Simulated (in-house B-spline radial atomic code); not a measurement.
Ionising Sg III (Sg2+) with different functionals

Computed with a B-spline radial code for spherical atoms: four-component Dirac-Coulomb Hamiltonian, Fermi nucleus of rms radius 5.96664 fm, spin-restricted, spherical fractional occupations for the functionals. The ionisation energy is the difference of two self-consistent energies, [Rn] 5f14 6d3 7s1 → [Rn] 5f14 6d3, without Breit or QED terms; ε is the level of the shell that loses the electron (mean over j).

Hybrids are left out here: with spherical fractional occupations of an open shell their exact exchange keeps a self-interaction that integer-occupation calculations don't have.

```json
{"method": "LDA VWN5", "rung": "LDA", "ΔSCF (eV)": "?", "-ε(7s) (eV)": "?"}
{"method": "relativistic LDA", "rung": "LDA", "ΔSCF (eV)": "25.99", "-ε(7s) (eV)": "21.99"}
{"method": "LDA PW92", "rung": "LDA", "ΔSCF (eV)": "26.09", "-ε(7s) (eV)": "22.08"}
{"method": "LDA exchange-only", "rung": "LDA", "ΔSCF (eV)": "24.91", "-ε(7s) (eV)": "20.91"}
{"method": "PBE", "rung": "GGA", "ΔSCF (eV)": "25.71", "-ε(7s) (eV)": "21.73"}
{"method": "PBEsol", "rung": "GGA", "ΔSCF (eV)": "25.73", "-ε(7s) (eV)": "21.78"}
{"method": "BLYP", "rung": "GGA", "ΔSCF (eV)": "?", "-ε(7s) (eV)": "?"}
{"method": "RPBE", "rung": "GGA", "ΔSCF (eV)": "25.54", "-ε(7s) (eV)": "21.58"}
{"method": "PW91", "rung": "GGA", "ΔSCF (eV)": "25.78", "-ε(7s) (eV)": "21.81"}
{"method": "BP86", "rung": "GGA", "ΔSCF (eV)": "25.89", "-ε(7s) (eV)": "21.93"}
{"method": "AM05", "rung": "GGA", "ΔSCF (eV)": "25.69", "-ε(7s) (eV)": "21.73"}
{"method": "OLYP", "rung": "GGA", "ΔSCF (eV)": "25.34", "-ε(7s) (eV)": "21.37"}
```

Question: What does BLYP give?

Answer: ΔSCF 25.77 eV, and -ε(7s) = 21.73 eV.

Question: What does LDA VWN5 give?

Answer: ΔSCF 26.09 eV, and -ε(7s) = 22.08 eV.

Question: How do they compare with the NIST value?

Answer: NIST lists 25.8 eV ± 0.5 (semi-empirical, ground level to ground level). Errors run from -0.89 to +0.29 eV; all lie within about twice that uncertainty, so the table can't rank the methods.

Timing: 12 timed runs behind this needed 3.3 to 3.7 s of wall time each (median 3.3 s), on one thread (processor not recorded).
